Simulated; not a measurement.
Results of a calculation; reference values are marked as such.
All-electron atom: Ac59+ in [Ar] 3d10 4s2 (the NIST ground configuration). Code: a radial shooting solver on a logarithmic mesh with Libxc functionals. Model: scalar-relativistic Kohn-Sham, SCAN, spin-polarised, spherical densities, finite nucleus; meta-GGA in the generalised Kohn-Sham scheme; Fermi nuclear charge, rms radius 5.6697 fm. Some entries of the table are withheld. Estimate them.

orbital,occ.,eigenvalue (eV),<1/r> (bohr^-1)
1s,2,(1),115.7
2s,2,-23299.31,27.33
2p,6,-20135.35,23.21
3s,2,-8261.356,10.30
3p,6,-7360.100,(2)
3d,10,(3),(4)
4s,2,-4080.650,(5)

Answer. 
(1) 1s eigenvalue (eV): -110665.7
(2) 3p <1/r> (bohr^-1): 9.144
(3) 3d eigenvalue (eV): -6572.581
(4) 3d <1/r> (bohr^-1): 8.508
(5) 4s <1/r> (bohr^-1): 5.079

Time and hardware: the calculation behind this took 0.52 s (wall time) on one thread (processor not recorded).
